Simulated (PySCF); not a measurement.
Members of one family of related compounds. Method used: TDDFT PBE0/def2-SVPD, vertical, gas phase, core orbitals frozen in the response in PySCF. Geometries: GFN2-xTB; one conformer of each isolated species. Triplets are in the Tamm–Dancoff approximation. 'Strongest' means the level of largest summed f among the lowest 8 singlets; it needn't be the same kind of state in each.

Task: Rank by computed lowest triplet energy, highest first.
A. `[SiH3]SC1=CC=CC=N1`
B. `CSc1ccccn1`
C. `C/N=C/c1ccccn1`
D. `Fc1ccccn1`
E. `FC(F)Oc1ccccn1`
F. `C[S@@](=O)C1=CC=CC=N1`
G. `CC(=O)c1ccccn1`

Result: D (4.26 eV), E (4.13 eV), F (3.93 eV), B (3.77 eV), A (3.59 eV), C (3.43 eV), G (3.02 eV).

| SMILES | T1 (eV) | S1 (eV) | f (strongest) | strongest (eV) | HOMO (eV) | first f ≥ 0.01 (nm) | S1 mainly |
| --- | --- | --- | --- | --- | --- | --- | --- |
| Fc1ccccn1 | 4.26 | 5.31 | 0.48 | 7.51 | -7.75 | 223 | H-1→L (99%) |
| FC(F)Oc1ccccn1 | 4.13 | 5.30 | 0.59 | 7.36 | -7.63 | 233 | H-1→L (99%) |
| C[S@@](=O)c1ccccn1 | 3.93 | 4.35 | 0.08 | 5.67 | -6.84 | 285 | H→L (92%) |
| CSc1ccccn1 | 3.77 | 4.49 | 0.28 | 5.06 | -6.28 | 276 | H→L (94%) |
| [SiH3]Sc1ccccn1 | 3.59 | 4.32 | 0.25 | 5.12 | -6.67 | 287 | H→L (96%) |
| C/N=C/c1ccccn1 | 3.43 | 4.17 | 0.32 | 5.10 | -7.28 | 243 | H-1→L (96%) |
| CC(=O)c1ccccn1 | 3.02 | 3.51 | 0.22 | 6.65 | -7.24 | 239 | H→L (95%) |

H and L stand for HOMO and LUMO.

- `Fc1ccccn1`: Löwdin shares by element: HOMO carbon 74% or more (atoms not listed hold the other 26%); LUMO carbon 57% or more, nitrogen 20% (atoms not listed hold the other 23%).
- `FC(F)Oc1ccccn1`: Löwdin shares by element: HOMO carbon 52% or more, oxygen 15% (atoms not listed hold the other 32%); LUMO carbon 56% or more, nitrogen 20% (atoms not listed hold the other 24%).
- `C[S@@](=O)c1ccccn1`: Löwdin shares by element: HOMO oxygen 45%, sulfur 29%, carbon 13% or more; LUMO carbon 50% or more, nitrogen 22% (atoms not listed hold the other 28%).
- `CSc1ccccn1`: Löwdin shares by element: HOMO sulfur 48%, carbon 27% or more (atoms not listed hold the other 25%); LUMO carbon 54% or more, nitrogen 20% (atoms not listed hold the other 26%).
- `[SiH3]Sc1ccccn1`: Löwdin shares by element: HOMO sulfur 48%, carbon 30% or more (atoms not listed hold the other 22%); LUMO carbon 51% or more, nitrogen 20% (atoms not listed hold the other 29%).
- `C/N=C/c1ccccn1`: Löwdin shares by element: HOMO carbon 45% or more, nitrogen 16% or more (atoms not listed hold the other 40%); LUMO carbon 42% or more, nitrogen 20% or more (atoms not listed hold the other 38%).
- `CC(=O)c1ccccn1`: Löwdin shares by element: HOMO oxygen 43%, carbon 19% or more, nitrogen 17% (atoms not listed hold the other 21%); LUMO carbon 45% or more, oxygen 17% (atoms not listed hold the other 38%).

Timing: 7 timed runs behind this (TDDFT PBE0/def2-SVPD; inputs of 11 to 17 atoms) took 22 to 53 s of wall time each (median 47 s), on one thread (processor not recorded).
